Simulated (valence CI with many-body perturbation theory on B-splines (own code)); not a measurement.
# Ac LIX: what each term of the Hamiltonian does

Calculated by relativistic CI+MBPT: three valence electrons over a frozen Dirac-Fock core [Ar] 3d10, radial functions for each j: 11 s, 11 p, 9 d, 7 f, 5 g, 2 h, 1 i, with the one-electron correlation potential Σ1, the two-electron term Σ2, the three-electron term Σ3, Breit, model QED; selected CI, second order for the rest (own B-spline code, finite nucleus).

The last digits are not significant, and no measured levels were compared; by estimate large intervals hold to a few tenths of a per cent, small ones and those within an open d or f shell to about a per cent.

Each rung adds one term. CI alone is the Dirac-Coulomb CI over the frozen core; QED comes last and gives the full result, which names the levels. Energies are above (4s^2 4p1/2) J=1/2 on the same rung, in × 10³ cm⁻¹.

Levels are named by their leading jj configuration (3d3/2^4 stands for four electrons in 3d with j = 3/2), which in mixed levels can hold well under half, so a name can repeat and another be missing. Letters in brackets count levels of one name in rising energy.

| Level | CI alone | + Σ1 | + Σ2 | + Σ3 | + Breit | Full |
| --- | --- | --- | --- | --- | --- | --- |
| (4s 4p1/2^2) J=1/2 | 1120.5 | 1119.0 | 1118.9 | 1119.0 | 1137.4 | 1115.8 |
| (4s^2 4p3/2) J=3/2 | 2146.1 | 2149.6 | 2151.2 | 2151.2 | 2128.1 | 2129.4 |
| (4s 4p1/2 4p3/2) J=3/2 [a] | 3113.5 | 3115.6 | 3121.5 | 3121.7 | 3116.7 | 3096.6 |
| (4s 4p1/2 4p3/2) J=5/2 | 3209.3 | 3211.4 | 3214.7 | 3214.8 | 3208.4 | 3188.4 |
| (4s 4p1/2 4p3/2) J=3/2 [b] | 3336.6 | 3338.6 | 3337.4 | 3337.5 | 3331.2 | 3311.7 |
| (4s 4p1/2 4p3/2) J=1/2 | 3358.7 | 3360.9 | 3356.2 | 3356.2 | 3351.3 | 3331.2 |
| (4s^2 4d3/2) J=3/2 | 3914.1 | 3915.0 | 3908.6 | 3908.7 | 3882.1 | 3877.6 |
| (4s^2 4d5/2) J=5/2 | 4341.0 | 4343.2 | 4338.8 | 4338.9 | 4303.5 | 4300.6 |
| (4p1/2^2 4p3/2) J=3/2 | 4451.9 | 4452.6 | 4449.9 | 4450.1 | 4461.8 | 4421.1 |
| (4s 4p1/2 4d3/2) J=3/2 [a] | 4789.0 | 4788.4 | 4792.5 | 4792.7 | 4783.8 | 4758.5 |
| (4s 4p1/2 4d3/2) J=5/2 | 4877.7 | 4877.1 | 4879.2 | 4879.4 | 4869.1 | 4843.9 |
| (4s 4p1/2 4d3/2) J=1/2 | 5020.3 | 5019.7 | 5014.1 | 5014.2 | 5005.3 | 4980.1 |
| (4s 4p1/2 4d3/2) J=3/2 [b] | 5043.3 | 5042.8 | 5037.2 | 5037.2 | 5028.2 | 5002.7 |
| (4s 4p3/2^2) J=5/2 | 5319.0 | 5324.7 | 5329.4 | 5329.5 | 5300.8 | 5282.2 |
| (4s 4p1/2 4d5/2) J=5/2 [a] | 5325.1 | 5325.9 | 5325.6 | 5325.8 | 5308.5 | 5284.4 |
| (4s 4p1/2 4d5/2) J=7/2 | 5395.0 | 5395.8 | 5394.1 | 5394.3 | 5375.1 | 5351.2 |
| (4s 4p1/2 4d5/2) J=5/2 [b] | 5457.9 | 5458.6 | 5455.9 | 5455.9 | 5438.1 | 5413.9 |
| (4s 4p1/2 4d5/2) J=3/2 | 5476.8 | 5477.6 | 5472.5 | 5472.6 | 5456.4 | 5431.7 |
| (4s 4p3/2^2) J=1/2 | 5497.5 | 5503.2 | 5503.6 | 5503.6 | 5476.0 | 5457.3 |

How does the ionisation energy move along the ladder, and which term matters most?

CI alone 3898.0, + Σ1 3900.2, + Σ2 3900.3, + Σ3 3900.3, + Breit 3894.1, + QED 3893.8 eV. The largest step is Breit, -6.2 eV. NIST lists 3893 ± 6 eV (theoretical).

Timing: the run behind this took 81 s (wall time) on one thread of Intel Xeon 6975P-C (Granite Rapids). The host was shared, so the time is rough.
